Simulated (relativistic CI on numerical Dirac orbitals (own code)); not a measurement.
# Forbidden lines of Rn¹¹⁺

Computed by Dirac-Coulomb-Breit CI, separate exchange-only KLI orbitals for each configuration, model QED, unscaled Slater integrals (own radial code, finite nucleus).

CI space (outside the closed core [Kr] 4d10 4f14): 5s2 5p6 5d7, 5s2 5p6 5d6 6s, 5s2 5p6 5d6 5f, 5s2 5p5 5d8, 5s2 5p6 5d5 6s2, 5s2 5p6 5d6 6p, 5s2 5p4 5d9, 5s2 5p6 5d6 5g, 5s2 5p6 5d5 6s 6p, 5s 5p6 5d8, 5s2 5p6 5d6 6d, 5s2 5p6 5d5 6p2, 5s2 5p6 5d6 7s, 5s2 5p6 5d6 7p, 5s2 5p5 5d7 6s, 5p6 5d9. Levels of other configurations are missing.

| λ vac (nm) | Lower | Upper | Type | A (s⁻¹) | log gf |
| --- | --- | --- | --- | --- | --- |
| 24.747 | 5s2 5p6 5d7 4F_9/2 [1] | 5s2 5p6 5d6 6s 6D_7/2 [22] | E2 | 4.07e+05 | -4.52 |
| 24.759 | 5s2 5p6 5d7 4F_9/2 [1] | 5s2 5p6 5d6 6s 4P_5/2 [21] | E2 | 2.15e+05 | -4.93 |
| 25.658 | 5s2 5p6 5d7 4F_9/2 [1] | 5s2 5p6 5d6 6s 6D_9/2 [20] | E2 | 1.07e+05 | -4.97 |
| 25.766 | 5s2 5p6 5d7 2P_3/2 [2] | 5s2 5p6 5d6 6s 4P_5/2 [21] | E2 | 2.06e+04 | -5.91 |
| 26.212 | 5s2 5p6 5d7 2D_5/2 [3] | 5s2 5p6 5d6 6s 4P_5/2 [21] | E2 | 2.30e+04 | -5.85 |
| 27.222 | 5s2 5p6 5d7 2D_5/2 [3] | 5s2 5p6 5d6 6s 6D_9/2 [20] | E2 | 9.38e+03 | -5.98 |
| 116.23 | 5s2 5p6 5d7 4P_5/2 [7] | 5s2 5p6 5d7 2D_5/2 [18] | M1 | 1.05e+03 | -5.89 |
| 133.90 | 5s2 5p6 5d7 2D_5/2 [3] | 5s2 5p6 5d7 2D_3/2 [15] | M1 | 5.21e+02 | -6.25 |
| 145.56 | 5s2 5p6 5d7 4F_7/2 [4] | 5s2 5p6 5d7 2F_7/2 [17] | M1 | 4.79e+02 | -5.91 |
| 166.33 | 5s2 5p6 5d7 2F_5/2 [11] | 5s2 5p6 5d7 2D_5/2 [18] | M1 | 8.81e+02 | -5.66 |
| 178.52 | 5s2 5p6 5d7 2D_5/2 [12] | 5s2 5p6 5d7 2D_3/2 [19] | M1 | 3.09e+03 | -5.23 |
| 181.87 | 5s2 5p6 5d7 4F_3/2 [13] | 5s2 5p6 5d7 2D_3/2 [19] | M1 | 1.59e+03 | -5.50 |
| 182.74 | 5s2 5p6 5d7 2G_9/2 [6] | 5s2 5p6 5d7 2F_7/2 [17] | M1 | 6.70e+02 | -5.57 |
| 204.13 | 5s2 5p6 5d7 4F_9/2 [1] | 5s2 5p6 5d7 2G_9/2 [6] | M1 | 1.01e+03 | -5.20 |
| 204.52 | 5s2 5p6 5d7 2G_9/2 [6] | 5s2 5p6 5d7 2H_9/2 [16] | M1 | 9.75e+02 | -5.21 |
| 205.19 | 5s2 5p6 5d7 4F_7/2 [4] | 5s2 5p6 5d7 2D_5/2 [12] | M1 | 2.66e+03 | -5.00 |
| 264.59 | 5s2 5p6 5d7 4F_3/2 [5] | 5s2 5p6 5d7 4F_3/2 [13] | M1 | 1.01e+03 | -5.37 |
| 276.00 | 5s2 5p6 5d7 2H_11/2 [9] | 5s2 5p6 5d7 2H_9/2 [16] | M1 | 4.54e+02 | -5.29 |
| 281.82 | 5s2 5p6 5d7 4P_5/2 [7] | 5s2 5p6 5d7 4F_3/2 [13] | M1 | 9.22e+02 | -5.36 |
| 285.62 | 5s2 5p6 5d7 4F_9/2 [1] | 5s2 5p6 5d7 4F_7/2 [4] | M1 | 1.18e+03 | -4.94 |

Terms are leading LS components. Brackets give the number of a level in order of energy, since labels repeat. The list gives strong lines, with weight on those to low levels, among the lowest 200 of 2787 levels, so that lines to higher ones, which can be the strongest, are missing. Levels whose partners in the same complex of configurations lie outside the list can be far off, and so can their lines. Rates are taken at the computed energies, electric ones in the length gauge.

At this charge energies of transitions that change n are usually good to better than 1 %, and those within a shell (Δn = 0) to a few per cent. Terms inside the open d or f shell come out 10 to 20 % too wide with unscaled integrals. Levels and lines within the n = 5 or 6 shells can be off by up to 10 % or somewhat more, and those that change n by about 2 %, since core polarisation is missing.

LS names give the leading component of a level, which can be under half, so a name can repeat, a term be missing and a line seem to break the LS rules.

Time and hardware: the calculation behind this took 1.7 s of wall time on one thread (processor not recorded).
